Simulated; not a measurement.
Relative stability

Two relaxed structures of CH2B2OS, closed shell (PBE0-D4/def2-TZVP; forces vanish, vibrations not checked).

A:

B1  (0.201, 1.081, -1.288)
C2  (-0.917, 0.596, -0.575)
B3  (-1.053, 0.177, 0.766)
S4  (0.839, 0.077, 0.269)
O5  (1.289, -1.283, -0.056)
H6  (-1.617, -0.097, 1.761)
H7  (0.775, 1.627, -2.157)
(Å)

B:

B1  (-0.561, 0.389, 0.206)
C2  (-0.203, 0.460, -1.225)
B3  (0.481, -0.634, -0.681)
S4  (0.404, -1.289, 0.957)
O5  (1.550, -0.925, 1.821)
H6  (-1.219, 0.951, 1.012)
H7  (-0.453, 1.048, -2.089)
(Å)

Basis: def2-TZVPP; cores frozen in the correlated methods. B3LYP uses VWN-RPA correlation.

Task: Which structure is lower at CCSD(T), and by how much? (An estimate is asked for; the value comes from the calculation.)

Result: The calculation gives: B, by 0.219 eV (electronic energy, against the other). By their contacts, A is CH₂B₂OS ([O][S]12[BH][C]1[BH]2) and B is CH₂B₂OS ([O][S]1[B]2[CH][BH]21).

All methods give the same order:

```csv
method,E(B) − E(A) (eV)
PBE-D4,-0.285
r2SCAN-D4,-0.271
PBE0-D4,-0.312
B3LYP-D4,-0.230
wB97M-V,-0.291
HF,-0.179
MP2,-0.202
CCSD,-0.249
CCSD(T),-0.219
```

No T1 diagnostic of these runs exceeds 0.025.

Labels in which every atom is bracketed show which atoms are joined, not bond orders.

For scale, one of the runs: CCSD(T)/def2-TZVPP, 194 basis functions, launched by `dft run in.yaml --threads 2 --pin off --events-out ev --progress --plain --max-ram 4352MiB`. The run took 83 s on 2 CPU threads of an Intel Xeon Platinum 8259CL (shared host), with 2.2 GiB of host memory at its peak.
